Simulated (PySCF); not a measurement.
This PySCF input asks for the NMR shieldings of `O=C[C]1([GeH]2[CH]=CC=[CH]2)CC1`, C$_{8}$H$_{10}$GeO; the geometry comes from GFN2-xTB.

```python
import basis_set_exchange as bse
import numpy as np
from pyscf import gto, dft
from pyscf.prop import nmr

atoms = """
O    -0.069740   -0.116912   -2.056035
C    -1.130765    0.147444   -1.550250
C    -1.290231    0.273321   -0.108074
Ge    0.451403   -0.039593    0.801293
C     1.431719   -1.673204    0.361583
C     2.625389   -1.322624   -0.125117
C     2.937077    0.099305   -0.215123
C     2.010528    0.971482    0.191813
C    -2.292234    1.274069    0.424577
C    -2.595832   -0.169975    0.514698
H    -2.037789    0.307054   -2.167733
H     0.140273    0.126143    2.281415
H     1.118931   -2.698670    0.453705
H     3.366022   -2.036757   -0.458105
H     3.900036    0.393760   -0.609409
H     2.156646    2.036925    0.153185
H    -2.828993    1.876397   -0.294719
H    -2.016549    1.803198    1.325665
H    -3.346507   -0.587285   -0.141239
H    -2.534533   -0.653398    1.479082
"""
names = dict.fromkeys(["O", "C", "Ge", "H"], "pcSseg-1")
basis = {el: gto.basis.parse(bse.get_basis(n, elements=[el], fmt="nwchem")) for el, n in names.items()}
mol = gto.M(atom=atoms, basis=basis, charge=0, verbose=0)
mf = dft.RKS(mol, xc="PBE0")
mf.grids.level = 2
mf.grids.alignment = dft.numint.BLKSIZE   # the property module wants whole blocks of grid points
mf.conv_tol = 1e-9
mf.kernel()

calc = nmr.RKS(mf)   # GIAO
C = mf.mo_coeff
Co = C[:, mf.mo_occ > 0]
resp = mf.gen_response(singlet=True, hermi=2)
def vind(x):   # induced exchange potential for any number of trial vectors
    d = np.einsum("pi,xij,qj->xpq", C, 2 * x.reshape(-1, C.shape[1], Co.shape[1]), Co, optimize=True)
    return np.einsum("xpq,pi,qj->xij", resp(d - d.transpose(0, 2, 1)), C, Co, optimize=True).ravel()
mo1, _ = nmr.rhf.solve_mo1(calc, with_cphf=vind)
sigma = calc.kernel(mo1)
for i, s in enumerate(sigma):   # ppm
    print("%2d %-2s %9.2f" % (i, mol.atom_pure_symbol(i), np.trace(s) / 3))
```

**Question.** What are the results?

**Answer.** 
```
 0 O    -344.95
 1 C     -19.69
 2 C     156.38
 3 Ge   1388.81
 4 C      50.70
 5 C      34.65
 6 C      34.58
 7 C      50.84
 8 C     176.59
 9 C     176.64
10 H      22.94
11 H      27.55
12 H      25.30
13 H      24.42
14 H      24.41
15 H      25.31
16 H      30.49
17 H      30.57
18 H      30.50
19 H      30.58
```

These numbers come from an equivalent density-fitted implementation of the same equations, which agrees with the script to about 0.01 ppm for H and up to a few tenths of a ppm for heavy atoms, so last digits may differ.

Relativistic effects, spin–orbit coupling among them, are left out; they matter for Ge and for the light atoms bonded to it.

Size and cost of the density-fitted run: 244 basis functions, 89 s wall time on 1 thread of an Arm Neoverse V1, shared host; peak memory 1.2 GiB.
